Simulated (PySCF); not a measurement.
Predicted microwave data (PBE0-D3(BJ)/def2-SVP geometry optimisation, gas phase in PySCF) for one isomer of C4H11BO:

```
Rotational constants : A = 6436, B = 3099, C = 2344 MHz
Dipole components    : |μa| = 5.79 D, |μb| = 0.03 D, |μc| = 0.41 D
Inertial defect      : -26.01 u·Å²
κ                    : -0.63
```

Question: Which candidate fits, each taken in the one conformer that was computed?
A. `[CH3:1][O:2][CH2:3][B:4]([CH3:5])[CH3:6]` with C1–O2–C3–B4 180°, O2–C3–B4–C5 -4°
B. BMe2(OEt), `CCOB(C)C`
C. `[BH3-:1][O+:2]1[CH2:3][CH2:4][CH2:5][CH2:6]1` with B1–O2–C3–C4 -162°, O2–C3–C4–C5 37°, C3–C4–C5–C6 -38°, C4–C5–C6–O2 25°

Answer: C. It is [BH3-][O+]1CCCC1, an asymmetric top, point group C1. The candidates at the same level (rigid rotor, commonest isotopes):

| SMILES | A (MHz) | B (MHz) | C (MHz) | μa (D) | μb (D) | μc (D) | Δ (u·Å²) | point group | rotor |
| --- | --- | --- | --- | --- | --- | --- | --- | --- | --- |
| COCB(C)C | 6645 | 1827 | 1486 | 0.12 | 1.02 | 0.07 | -12.57 | – | asymmetric top |
| CCOB(C)C | 5774 | 2076 | 1751 | 1.03 | 1.03 | 0.10 | -42.37 | C1 | asymmetric top |
| [BH3-][O+]1CCCC1 | 6436 | 3099 | 2344 | 5.79 | 0.03 | 0.41 | -26.01 | C1 | asymmetric top |

`CCOB(C)C` has B 33 % too low; `COCB(C)C` has B 41 % too low. No structure here is proved a minimum.

Run times: 3 timed runs behind this (PBE0-D3(BJ)/def2-SVP geometry optimisation; inputs of 17 atoms) needed 33 to 43 s of wall time each, on one thread of AMD EPYC 9R14 or Arm Neoverse V1 (where recorded). Some hosts were shared, so the times are rough.
